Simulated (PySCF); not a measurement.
Input for PySCF:
```python
from pyscf import gto, scf

mol = gto.M(
    atom='''
Si    0.06957115   -0.44374148    0.00392664
O    -0.17058125    1.08800809   -0.00962772
H    -0.99443389   -1.43247912   -0.00059018
H     1.38508776   -1.05920486    0.02263895
''',
    basis='sto-3g',
    spin=2,
    verbose=4,
)

mf = scf.UHF(mol)
mf.kernel()
```

Q: Estimate the <S^2> that HF/STO-3G run with PySCF returns for this input.

A: 2.010

Q: Predict the Mulliken (on the basis functions themselves) charges in atom order from HF/STO-3G.

A: Si1 0.55, O2 -0.30, H3 -0.12, H4 -0.12

Q: What is the computed HOMO energy (HF/STO-3G)?

A: -3.84 eV

These values belong to the state on which the SCF converged, which isn't shown to be the lowest.
